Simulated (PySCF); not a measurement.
## A survey of 29Si NMR shifts

Computational details: coordinates at the GFN2-xTB level, σ from GIAO-PBE0/pcSseg-1, in PySCF 2.14 (one averaged value for each set of equivalent atoms, no solvent, single conformer, non-relativistic).

Shieldings were converted by a linear fit to measured shifts: 29Si: δ = 279.94 − 0.822σ (rms 8.9 ppm, 72 shifts, 25.8 ppm with the 6 outliers that the fit left out vs TMS, solution or neat liquid). A few per cent of atoms miss by over 2 rms, more outside the fitted compound classes.

Q: Give the 29Si shifts of `CC#C[SiH2]C[SiH2]SCC`, `C/C=N\N([SiH3])CCCC`, `CCS[SiH2]CCC#C[SiH3]`, `C=CCN[SiH2][SiH2]N`, `CN(NC1CC1)[SiH](C)C`, `CCN1[C@@H]([SiH3])CCN1C`, `N#C[SiH2][Si@@H]1CS[Si@@H]1N`.

A: 
| compound | environment | δ (ppm) |
| --- | --- | --- |
| [CH3:1][C:2]#[C:3][SiH2:4][CH2:5][SiH2:6][S:7][CH2:8][CH3:9] | Si6: silicon bonded to C, S, 2 H | -23.5 |
| [CH3:1][C:2]#[C:3][SiH2:4][CH2:5][SiH2:6][S:7][CH2:8][CH3:9] | Si4: silicon bonded to 2 C, 2 H | -63.3 |
| C/C=N\N([SiH3])CCCC | silicon bonded to N, 3 H | -55.2 |
| [CH3:1][CH2:2][S:3][SiH2:4][CH2:5][CH2:6][C:7]#[C:8][SiH3:9] | Si4: silicon bonded to C, S, 2 H | -24.2 |
| [CH3:1][CH2:2][S:3][SiH2:4][CH2:5][CH2:6][C:7]#[C:8][SiH3:9] | Si9: silicon bonded to C, 3 H | -89.0 |
| [CH2:1]=[CH:2][CH2:3][NH:4][SiH2:5][SiH2:6][NH2:7] | Si6: silicon bonded to N, Si, 2 H | -51.0 |
| [CH2:1]=[CH:2][CH2:3][NH:4][SiH2:5][SiH2:6][NH2:7] | Si5: silicon bonded to N, Si, 2 H | -52.8 |
| CN(NC1CC1)[SiH](C)C | silicon bonded to 2 C, N, H | -16.0 |
| CCN1[C@@H]([SiH3])CCN1C | silicon bonded to C, 3 H | -61.2 |
| [N:1]#[C:2][SiH2:3][Si@@H:4]1[CH2:5][S:6][Si@@H:7]1[NH2:8] | Si7: silicon bonded to N, S, Si, H, in a 4-membered ring | -0.8 |
| [N:1]#[C:2][SiH2:3][Si@@H:4]1[CH2:5][S:6][Si@@H:7]1[NH2:8] | Si4: silicon bonded to C, 2 Si, H, in a 4-membered ring | -44.5 |
| [N:1]#[C:2][SiH2:3][Si@@H:4]1[CH2:5][S:6][Si@@H:7]1[NH2:8] | Si3: silicon bonded to C, Si, 2 H | -92.4 |

Timing: 7 timed runs behind this (PBE0/pcSseg-1 NMR shielding; inputs of 16 to 25 atoms) took 47 s to 4 min of wall time each (median 98 s), on one thread of various Arm Neoverse and Intel Xeon processors (where recorded). Some hosts were shared with other jobs.
